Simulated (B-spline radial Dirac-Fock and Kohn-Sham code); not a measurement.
X-ray lines that fill the M3 vacancy in At⁷⁺

System: the At⁷⁺ ion, 1s2 2s2 2p6 3s2 3p6 3d10 4s2 4p6 4d10 4f14 5s2 5p6 5d10.

Calculated with a radial finite-basis atomic code, using independent-particle radiative and Coulomb Auger rates from relativistic LDA hole-state orbitals, with Dirac-Fock energies.

```csv
line,multipole,energy (eV),rate (s⁻¹),share (%)
M3-M4,E1,512.6,2.08e+11,0.163
M3-M5,E1,633.7,3.74e+12,2.93
M3-N1,E1,2371.0,1.93e+13,15.1
M3-N2,E2,2511.0,5.79e+10,0.0455
M3-N3,E2,2658.3,4.86e+10,0.0382
M3-N4,E1,2885.2,9.62e+12,7.55
Mγ,E1,2912.6,7.37e+13,57.9
M3-N6,E2,3210.8,1.44e+11,0.113
M3-N7,E2,3217.1,8.52e+11,0.668
M3-O1,E1,3219.7,4.51e+12,3.54
M3-O4,E1,3379.4,1.73e+12,1.36
M3-O5,E1,3383.5,1.35e+13,10.6
```

The listed lines hold 100.0 % of the radiative rate. The radiative width is 0.0839 eV in the length form and 0.0833 eV in the velocity form; the two differ because the transition energies are not eigenvalue differences of the potential that gave the orbitals.
